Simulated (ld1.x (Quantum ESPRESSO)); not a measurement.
# neptunium (Np), TM semilocal: configuration errors across variants

- Element: Np
- Generator: ld1.x (Quantum ESPRESSO) 7.5
- Type: norm-conserving Troullier–Martins (semilocal form)
- Functional: Wu–Cohen
- Relativity: scalar-relativistic
- Frozen core: [Xe] 4f14 5d10 6s2
- Valence charge: 13
- Reference configuration: 5f4 6p6 6d1 7s2 7p0
- Partial waves: 7s (bound): rc 3.10 bohr; 6p (bound): rc 1.80 bohr; 6d (bound): rc 3.35 bohr; 5f (bound): rc 1.80 bohr
- Local potential: the f channel
- Core correction: none

All-electron excitation energies from the reference (eV): (1) 5f4 6p6 6d1 7s1 7p0 6.853; (2) 5f4 6p6 6d1 7s0 7p0 19.041; (3) 5f4 6p6 6d0 7s0 7p0 37.357; (4) 5f5 6p6 6d0 7s2 7p0 -0.948; (5) 5f4 6p6 6d2 7s1 7p0 2.124; (6) 5f4 6p6 6d2 7s0 7p0 8.469; (7) 5f4 6p6 6d1 7s1.5 7p0 2.786.

In the semilocal form every listed channel keeps its own potential, so the choice of the local channel does not act on these tests. It acts once the file is put into the separable form.

A semilocal file is local in each channel, so a ghost entry of none says nothing of the separable form that plane-wave codes build from it.

2 further variants failed, have other tests or another functional or relativity, and are left out.

A true bound ghost makes a file unfit for plane-wave use even where its test errors are small: the radial tests pick states by their node count and pass the ghost by.

Errors AE − PS in meV (a dash: test not solved or not reliable):

| change | (1) | (2) | (3) | (4) | (5) | (6) | (7) | bound ghosts |
| --- | --- | --- | --- | --- | --- | --- | --- | --- |
| base | -7.4 | -32 | -13 | -87 | -8.0 | -34 | -2.4 | none |
| wave 6p (bound): rc 1.80 bohr becomes 6p (bound): rc 2.68 bohr | -7.4 | -33 | -18 | -47 | -7.7 | -32 | -2.4 | none |
| wave 5f (bound): rc 1.80 bohr becomes 5f (bound): rc 2.54 bohr | -7.2 | -31 | -7.6 | -4.6 | -8.1 | -35 | -2.4 | none |
| wave 6d (bound): rc 3.35 bohr becomes 6d (bound): rc 2.58 bohr | -7.4 | -32 | -13 | -94 | -7.5 | -32 | -2.4 | none |
| local potential the p channel | -7.4 | -32 | -13 | -87 | -8.0 | -34 | -2.4 | none |

(1) Give the same row for: wave 7s (bound): rc 3.10 bohr becomes 7s (bound): rc 2.24 bohr.

Answers

(1) +49, +72, +93, +231, +51, +54, +12; bound ghosts: s.

Time and hardware: 6 timed runs behind this needed 2.2 to 4.3 s of wall time each (median 3 s), on one thread (processor not recorded).
